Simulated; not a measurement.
Reactions of `[CH3][GeH]([CH3])[Br]`.

Program: an electronic-structure code. Geometries: PBE0-D4/def2-TZVP. ΔE: electronic, gas phase. CCSD(T)/CBS is the MP2 limit (def2-TZVPP, def2-QZVPP) plus CCSD(T) − MP2 in def2-TZVPP, frozen cores. DFT in def2-TZVPP. B3LYP here is the variant with VWN-RPA as its local correlation; programs differ in this. Elements past krypton have def2 core potentials. For Au, Br, Ge outer-core shells are correlated without core-valence functions, which leaves a few kJ/mol of doubt a bond. Scalar relativity is left out up to krypton. Each species was taken in one conformer, which may not be the lowest.

```
                                                                         reaction  MP2/CBS(def2) (eV)  B3LYP-D4 (eV)  B2PLYP (eV)
     `[CH3][GeH]([CH3])[Br]` + `C[SiH](O)Cl` → `CO[SiH](C)Cl` + `[CH3][GeH2][Br]`                1.08           0.88         0.94
`[CH3][GeH]([CH3])[Br]` + `B[SiH2]C=O` → `[BH2][GeH]([CH3])[CH3]` + `O=C[SiH2]Br`               -0.04           0.09         0.05
                 `[CH3][GeH]([CH3])[Br]` + `OBCCl` → `COBCCl` + `[CH3][GeH2][Br]`                1.18           0.98         1.01
  `[CH3][GeH]([CH3])[Br]` + `[NH2][Ge][OH]` → `C[O][Ge][NH2]` + `[CH3][GeH2][Br]`                1.03           0.85         0.89
            `[CH3][GeH]([CH3])[Br]` + `[OH][Au]` → `C[O][Au]` + `[CH3][GeH2][Br]`                1.15           0.89         0.93
```

(1) Give the CCSD(T)/CBS values in the same order. (Best estimate.)

Largest T1 diagnostic: 0.033, for `C[O][Au]`, so its coupled-cluster energy is less sure.

Answers

(1) Computed: 0.99, -0.01, 1.08, 0.95, 1.03 eV.

Wall-clock times of runs on species here (3 to 13 atoms): PBE0-D4/def2-TZVPP single point (13 runs), 1.1 to 7 s each; PBE0-D4/def2-TZVP vibrational analysis (10 runs), 13 s to 2.5 min each. They ran on 2 to 4 threads of various AMD EPYC and Arm Neoverse processors (where recorded). Some hosts were shared with other jobs. The program was a development build.
